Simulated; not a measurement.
An input meant for dimethylphenylsulfonium hydroxide, `C[S+](C)c1ccccc1.[OH-]` (charge 0, singlet; atoms displaced at random, 0.15 Å in each coordinate).

```yaml
crystal:
  periodic: [true, true, true]
  atoms:
    - {symbol: C, position_ang: [1.975171, 0.327133, 1.061156]}
    - {symbol: S, position_ang: [1.344171, -0.908254, -0.022998]}
    - {symbol: C, position_ang: [1.529553, -0.286384, -1.694767]}
    - {symbol: C, position_ang: [-0.518247, -0.254954, -0.192728]}
    - {symbol: C, position_ang: [-1.381155, -0.969629, 0.634756]}
    - {symbol: C, position_ang: [-2.790791, -1.251493, 0.674021]}
    - {symbol: C, position_ang: [-3.261991, 0.004760, 0.174500]}
    - {symbol: C, position_ang: [-2.238635, 1.428560, -0.135376]}
    - {symbol: C, position_ang: [-1.054353, 1.156286, -0.103634]}
    - {symbol: H, position_ang: [0.832574, 0.817702, 1.811876]}
    - {symbol: H, position_ang: [3.003059, 0.106897, 1.836880]}
    - {symbol: H, position_ang: [2.272841, 1.464603, 0.571586]}
    - {symbol: H, position_ang: [2.023716, -1.059124, -2.144307]}
    - {symbol: H, position_ang: [0.467438, -0.381064, -2.282746]}
    - {symbol: H, position_ang: [2.265263, 0.766409, -1.721169]}
    - {symbol: H, position_ang: [-0.923865, -2.349540, 0.843493]}
    - {symbol: H, position_ang: [-3.523549, -1.857494, 0.835595]}
    - {symbol: H, position_ang: [-4.577963, 0.435645, 0.266528]}
    - {symbol: H, position_ang: [-3.025154, 2.431127, -0.027681]}
    - {symbol: H, position_ang: [-0.290893, 1.933483, -0.477918]}
    - {symbol: O, position_ang: [3.174876, -1.070100, -0.070411]}
    - {symbol: H, position_ang: [3.730561, -0.555285, -0.412541]}
basis:
  gaussian: {orbitals: aug-cc-pVDZ}
hamiltonian: {xc: {name: SVWN5}}
scf: {lower_state_search: light}
output: {forces: true}
```

```sh
$ dft run in.yaml --threads 4 --pin off --events-out ev --progress --plain --max-ram 6963MiB
```

Q: Predict how the program answers.

A: The input was rejected before any iteration. The species is marked periodic without a cell.
```
Error: YAML parse error: error: line 2 column 3: crystal: missing field `lattice` (a structure is typed as `lattice` and `atoms`, a molecule's as `atoms` in Å alone, or read from a run's directory, `checkpoint`)
 --> <input>:2:3
1 | crystal:
2 |   periodic: [true, true, true]
3 |   atoms:
4 |     - {symbol: C, position_ang: [1.975171, 0.327133, 1.061156]}
```

The run behind this (22 atoms in its input) lasted 0.05 s of wall time on 4 threads of Intel Xeon 6975P-C. The host was shared, so the time is rough. The program was a development build.
